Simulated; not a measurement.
Harmonic frequencies (cm⁻¹) at PBE0-D4/def2-TZVP from the program: 97, 328, 348, 354, 386, 455, 557, 590, 638, 697, 705, 717, 741, 892, 920, 932, 954, 974, 2210, 2214, 2218, 2220, 2224, 2237.

Which molecule is it?
A. `C/C(O)=C/Cl`
B. `[CH3][Zn][Te][GeH2][F]`
C. `[SiH3][SiH]1O[SiH2]1`
D. `O1[SiH2][SiH2][SiH2]1`

D.

Wall-clock times of runs on species here: PBE0-D4/def2-TZVP vibrational analysis (4 runs), 82 s to 3.9 min each. They ran on 2 to 4 threads of various AMD EPYC, Arm Neoverse and Intel Xeon processors, plus one NVIDIA H100 GPU for one of the runs. Shared hosts and GPUs; development build.
